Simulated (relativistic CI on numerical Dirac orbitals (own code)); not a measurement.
Ra9+: computed level list

Computed by Dirac-Coulomb-Breit CI, orbitals from a KLI potential per configuration, a model potential for QED, unscaled Slater integrals (own radial code, finite nucleus).

Configurations in the expansion (outside the closed core [Xe] 4f14): 5d10 6s, 5d10 6p, 5d10 6d, 5d10 5f, 5d9 6s2, 5d10 6f, 5d9 6s 5f, 5d10 6g, 5d10 7s, 5d9 6s 6p, 5d10 7p, 5d9 6s 5g, 5d10 5g, 5d10 7d, 5d10 8s, 5d10 8p, 5d9 6s 6d, 5d10 8d, 5d9 6s 7s, 5d9 6s 7p. Double excitations out of closed p, d and f shells are left out; levels of such configurations are missing from the list, as are those of other unlisted configurations, and high levels can miss mixing partners.

The lowest level is 5d10 6s 2S_1/2, with 100 % of that term; Hund's rules for 5d10 6s give 2S with J = 1/2, in agreement.

```tsv
No.	Configuration	Term	J	E (eV)	%	Next component (%)	Landé g
1	5d10 6s	2S	1/2	0.0000	100		2.002
2	5d10 6p	2P°	1/2	17.0105	99	1 5d9 6s 5f 2P°	0.665
3	5d10 6p	2P°	3/2	25.9266	99	1 5d9 6s 5f 2P°	1.334
4	5d10 5f	2F°	5/2	37.7323	100		0.856
5	5d10 5f	2F°	7/2	38.1368	100		1.143
6	5d9 6s2	2D	5/2	46.4511	99	1 5d10 6d 2D	1.199
7	5d10 6d	2D	3/2	50.7984	86	14 5d9 6s2 2D	0.799
8	5d9 6s2	2D	3/2	52.4110	86	14 5d10 6d 2D	0.798
9	5d10 6d	2D	5/2	52.4251	99	1 5d9 6s2 2D	1.200
10	5d9 6s 6p	4P°	5/2	60.3717	49	27 4D°	1.395
11	5d10 7s	2S	1/2	61.8713	100		2.002
12	5d9 6s 6p	4F°	7/2	62.1158	49	27 2F°	1.257
13	5d9 6s 6p	2F°	5/2	62.1641	45	26 4F°	1.082
14	5d9 6s 6p	4D°	3/2	62.7083	26	24 2P°	1.186
15	5d9 6s 6p	4F°	3/2	66.2976	75	14 2D°	0.550
16	5d9 6s 6p	2F°	5/2	68.1137	41	37 4F°	1.014
17	5d9 6s 6p	4P°	3/2	68.1908	30	29 2P°	1.255
18	5d9 6s 6p	4D°	1/2	68.4770	61	18 4P°	0.608
19	5d10 7p	2P°	1/2	69.2778	95	3 5d9 6s 6p 4D°	0.663
20	5d9 6s 6p	4F°	9/2	69.4468	100		1.333
21	5d9 6s 6p	2D°	5/2	70.8687	46	26 4D°	1.310
22	5d9 6s 6p	4D°	7/2	70.9124	66	24 2F°	1.341
23	5d9 6s 6p	2P°	3/2	70.9257	38	32 2D°	1.244
24	5d9 6s 6p	2P°	1/2	71.1440	85	15 4P°	0.960
25	5d10 7p	2P°	3/2	72.8220	96	2 5d9 6s 6p 2P°	1.331
26	5d9 6s 6p	2P°	3/2	74.8706	72	18 2D°	1.248
27	5d9 6s 6p	2F°	7/2	74.8720	79	20 4F°	1.165
28	5d9 6s 6p	4P°	1/2	74.9463	65	22 4D°	1.848
29	5d9 6s 6p	2D°	5/2	75.9702	73	12 4D°	1.181
30	5d9 6s 6p	4D°	3/2	76.1329	50	20 4P°	1.263
```

Energies count from the lowest computed level; ° marks odd parity.

The mean weight of the leading LS term, summed over parents, in these 30 levels is 74 %, and that of the leading jj configuration (from the same eigenvectors) 93 %, so jj coupling describes them better and the LS labels are nominal.

At this charge transitions that keep the count of f electrons are usually good to a few per cent. Levels and lines within the n = 5 or 6 shells can be off by up to 10 % or somewhat more, and those that change n by about 2 %, since core polarisation is missing. Levels that differ in their count of f electrons can be misplaced by several ten thousand cm⁻¹, since the correlation energy of f electrons is missing or only estimated; rates across such gaps can be off by orders of magnitude.

LS names give the leading component of a level, which can be under half, so a name can repeat, a term be missing and a line seem to break the LS rules.

Run time: the run behind this needed 2.3 s on one thread of Arm Neoverse V1. The host was shared with other jobs.
